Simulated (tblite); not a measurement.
C₆H₁₀O₃Si.
Cartesian coordinates in Å at the GFN2-xTB level; atoms count from 1:
```xyz
20
C6H10O3Si angstrom
C     -2.7360   -1.2136   -1.3616
O     -1.3979   -0.8748   -1.1397
Si    -0.6613   -0.5928    0.2668
O     -1.4384    0.6377    0.9908
C     -1.0611    1.3577    2.1296
C      1.0828   -0.1396   -0.2320
C      1.8158   -0.2580   -1.3806
C      3.1000    0.2625   -1.1063
C      3.0665    0.6579    0.1950
O      1.8599    0.4202    0.7316
H     -2.9179   -1.1748   -2.4361
H     -3.4047   -0.5176   -0.8534
H     -2.9364   -2.2241   -0.9984
H     -0.6683   -1.7603    1.1593
H     -1.2801    0.7821    3.0319
H      0.0055    1.5872    2.1102
H     -1.6333    2.2860    2.1456
H      1.4631   -0.6665   -2.3047
H      3.9305    0.3334   -1.7788
H      3.8061    1.1082    0.8279
```

Computed with GFN2-xTB (tblite): harmonic, unscaled wavenumbers at the GFN2-xTB geometry, gas phase. Errors from tens to a few hundred cm⁻¹ against measured bands are possible. Modes of hydrogen on silicon can be 10 to 20 % off. One conformer, not necessarily the lowest.

Harmonic wavenumbers (cm⁻¹): 30.5, 67.0, 72.0, 85.9, 88.8, 92.4, 131.0, 167.1, 206.3, 257.7, 292.1, 327.0, 474.6, 586.0, 623.7, 704.3, 729.7, 749.4, 765.9, 820.4, 825.5, 851.1, 860.3, 912.0, 1036.6, 1092.0, 1113.3, 1128.6, 1134.8, 1137.2, 1140.3, 1156.5, 1165.2, 1186.3, 1211.8, 1363.9, 1409.3, 1416.4, 1449.2, 1477.5, 1478.7, 1485.0, 1485.7, 1564.2, 2194.6, 2952.9, 2955.8, 2974.0, 2976.0, 2988.0, 2988.9, 3159.0, 3178.9, 3192.9.

A = 1806, B = 819.2, C = 590.8 MHz; mass 158.040 u (most abundant isotopes); point group C1, symmetry number 1.

Task: Zero-point energy?

Result: Half the sum of the wavenumbers: 32957 cm⁻¹ = 94.23 kcal/mol.

Task: Give the ideal-gas entropy at 298.15 K and 1 bar in the rigid-rotor, harmonic-oscillator model (classical rotation).

Result: Translation 41.11, rotation 30.29, vibration 41.32: S = 112.7 cal/(mol K).

Task: And Cp and H(298.15 K) − H(0)?

Result: Cp = 43.24 cal/(mol K), of which vibrations give 35.29 (their classical limit is 54 R = 107.3); H(298.15 K) − H(0) = 8.29 kcal/mol without the zero-point energy, 5.92 from vibrations.

Task: How do the functions run with temperature in this model?

Result: 
```csv
T (K),S (cal/(mol K)),Cp (cal/(mol K)),H − H(0) (kcal/mol),G − H(0) (kcal/mol),ln q(vib)
150,88.7,28.8,3.00,-10.31,5.40
250,105.6,38.2,6.33,-20.05,9.14
400,126.9,53.7,13.24,-37.52,14.10
600,152.0,70.0,25.72,-65.47,20.18
900,183.5,85.2,49.21,-115.96,28.49
```

q(vib) and H(0) count from the zero-point level.

Task: Which modes carry the vibrational entropy at 298.15 K?

Result: 30.5 cm⁻¹: 5.80; 67.0 cm⁻¹: 4.24; 72.0 cm⁻¹: 4.10; 85.9 cm⁻¹: 3.75; 88.8 cm⁻¹: 3.69; 92.4 cm⁻¹: 3.61 cal/(mol K); the other 48 give 16.14 together.

Task: Blend soft modes into free rotors: weight 1/[1 + (100 cm⁻¹/ν̃)⁴] for the oscillator and the rest for a rotor with moment μB/(μ + B), μ = h/(8π²ν), B = 10⁻⁴⁴ kg m². What vibrational entropy results?

Result: 36.63 cal/(mol K) in place of 41.32, which changes −T·S at 298.15 K by +1.40 kcal/mol.

Task: What must be added to the electronic energy to get the Gibbs energy at 298.15 K and 1 bar?

Result: ZPE + [H(298.15 K) − H(0)] − T·S = 94.23 + 8.29 − 33.61 = 68.91 kcal/mol.

Hindered rotation and anharmonicity are outside this model. Other conformers, if any are populated, would add a mixing term that is left out. The structure is chiral; the term R ln 2 for an equal mix with its mirror image is left out.

Cost: the GFN2-xTB harmonic vibrations run behind this (20 atoms in its input) took 1.6 s of wall time on one thread of Arm Neoverse N1. The host was shared with other jobs, which can slow a run.
